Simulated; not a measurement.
All-electron atom: Bk I in [Rn] 5f9 7s2. Calculated with a radial shooting solver on a logarithmic mesh with Libxc functionals: scalar-relativistic Kohn-Sham, BLYP, spin-polarised, spherical densities, point nucleus; open shells are filled with parallel spins first (spin-orbit coupling, left out, can overturn this in heavy ions).

Local quantities along the radius. ELF = 1/(1 + alpha^2) is the electron localisation function; alpha = (tau - tau_W)/tau_unif compares the Pauli kinetic energy density with that of the uniform gas (summed over spins); -r V(r) is the screened charge that the Kohn-Sham potential of spin up presents (atomic units); s = |grad rho|/(2 (3 pi^2)^(1/3) rho^(4/3)) is the reduced gradient. tau is taken from the large components.

r (bohr)     ELF    alpha  -r V(r)       s
0.0007172  1.000  0.01682    96.55   1.138
0.0009955  1.000  0.01976    96.34  0.9591
0.001382   0.999  0.02417    96.06  0.8306
0.001934   0.999  0.03141    95.66  0.7418
0.002685   0.998  0.04362    95.12  0.6908
0.003727   0.996  0.06660    94.39  0.6718
0.005173   0.987   0.1148    93.40  0.6833
0.007182   0.950   0.2287    92.10  0.7209
0.00997    0.789   0.5172    90.39  0.7573
0.01384    0.450    1.105    88.16  0.6899
0.01937    0.346    1.373    85.22  0.4269
0.02688    0.583   0.8456    81.62  0.2814
0.03732    0.747   0.5819    77.14  0.3626
0.05181    0.571   0.8661    71.66  0.4749
0.07192    0.353    1.355    65.17  0.3071
0.09984    0.633   0.7608    57.82  0.2221
0.1386     0.617   0.7879    49.64  0.4198
0.1939     0.323    1.448    40.75  0.2573
0.2692     0.685   0.6777    32.17  0.2276
0.3737     0.548   0.9083    24.24  0.5183
0.5188     0.349    1.367    17.48  0.3265
0.7202     0.637   0.7543    11.86  0.3684
0.9998     0.449    1.107    7.417  0.5084
1.388      0.503   0.9943    4.420  0.5488
1.942      0.442    1.123    2.524  0.8696
2.696      0.170    2.210    1.487   1.165
3.743      0.291    1.560   0.9517   1.133
5.195      0.771   0.5450   0.6487   1.833
7.212      0.820   0.4689   0.4296   4.161
10.01      0.259    1.690   0.2597   12.62

On this mesh the ELF has minima near r = 0.019, 0.072, 0.19, 0.44, 1.2, 3.2 bohr, which separate the shells, and maxima near 0.037 (0.75), 0.12 (0.70), 0.32 (0.70), 0.72 (0.64), 1.6 (0.53), 6.1 (0.85).

Self-consistent cycle (total energy in hartree, residual of the potential): 1: -32076.96722, 1e+01; 2: -32080.17168, 7e+00; 3: -32079.33545, 2e+00; 4: -32078.89859, 3e-01; 5: -32078.91318, 1e-01; 6: -32078.92556, 2e-02; 7: -32078.92677, 3e-03; 8: -32078.92679, 2e-03; 9: -32078.92680, 2e-04; 10: -32078.92680, 6e-05; 11: -32078.92679, 5e-06; 12: -32078.92679, 1e-07; 13: -32078.92679, 1e-07; 14: -32078.92679, 5e-08; 15: -32078.92679, 9e-09.

Run time: the run behind this took 0.55 s of wall time on one thread (processor not recorded).
